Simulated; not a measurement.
Reactions of `O[SiH2]O[SiH2]Cl`.

Isolated molecules relaxed with PBE0-D4/def2-TZVP; ΔE leaves out vibrations. CCSD(T)/CBS adds triple-zeta CCSD(T) − MP2 to the extrapolated MP2 energy (def2 sets, frozen cores). This one scheme is used for every species. Functionals use def2-TZVPP. B3LYP here is the variant with VWN-RPA as its local correlation; programs differ in this. Elements past krypton have def2 core potentials. For Ge, Sn outer-core shells are correlated without core-valence functions, which leaves a few kJ/mol of doubt a bond. Scalar relativity is left out up to krypton. Each species was taken in one conformer, which may not be the lowest.

| reaction | B3LYP-D4 (kcal/mol) | PBE-D4 (kcal/mol) | CCSD(T)/CBS(def2) (kcal/mol) |
| --- | --- | --- | --- |
| `O[SiH2]O[SiH2]Cl` + `COC=O` → `O=COC[SiH2]Cl` + `O[SiH2]O` | 33.1 | 28.8 | 32.7 |
| `O[SiH2]O[SiH2]Cl` + `C=C[SiH](N)Cl` → `C=C[SiH](Cl)N[SiH2]Cl` + `O[SiH2]O` | 13.2 | 11.3 | 12.9 |
| `O[SiH2]O[SiH2]Cl` + `[OH][GeH3]` → `Cl[SiH2][O][GeH3]` + `O[SiH2]O` | -0.1 | -0.4 | -0.6 |
| `O[SiH2]O[SiH2]Cl` + `[F][AlH2]` → `[F][AlH][SiH2]Cl` + `O[SiH2]O` | 29.4 | 22.7 | 29.1 |
| `O[SiH2]O[SiH2]Cl` + `[OH][SnH3]` → `Cl[SiH2][O][SnH3]` + `O[SiH2]O` | -1.9 | -2.1 | -2.8 |
| `O[SiH2]O[SiH2]Cl` + `CCN` → `CCN[SiH2]Cl` + `O[SiH2]O` | 12.6 | 10.3 | 12.4 |

Largest T1 diagnostic: 0.015, for `COC=O`.

Wall times of runs on species here (4 to 14 atoms): PBE-D4/def2-TZVPP single point (14 runs), 0.4 to 5 s each on 2 to 4 threads, plus one NVIDIA H100 GPU for one of the runs; PBE0-D4/def2-TZVP vibrational analysis (12 runs), 3 s to 7.6 min each on 2 to 4 threads. They ran on various AMD EPYC, Arm Neoverse and Intel Xeon processors (where recorded). Some hosts and some GPUs were shared, so the times are rough. The program was a development build.
